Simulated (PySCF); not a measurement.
Ligand exchange on a metal centre used in film growth or etching (Ti NH2-CH3). All species are isolated molecules in the gas phase. One relaxed conformer stands for each flexible species; it need not be the lowest.

All values below come from TPSSh-D3(BJ)/def2-TZVP // TPSS-D3(BJ)/def2-SVP (PySCF 2.14.0). 

```
species                                       HOMO (eV)  charge on the central atom (Mulliken) (e)  coordination number  HOMO–LUMO gap (eV)
--------------------------------------------  ---------  -----------------------------------------  -------------------  ------------------
0 of 4 NH2 replaced by CH3 ([Ti(NH2)4])           -6.01                                       1.58                    4                4.76
1 of 4 NH2 replaced by CH3 ([Ti(NH2)3(CH3)])      -6.18                                       1.47                    4                4.81
3 of 4 NH2 replaced by CH3 ([Ti(NH2)(CH3)3])      -6.54                                       1.25                    4                4.54
4 of 4 NH2 replaced by CH3 ([Ti(CH3)4])           -6.78                                       1.19                    4                4.75
```
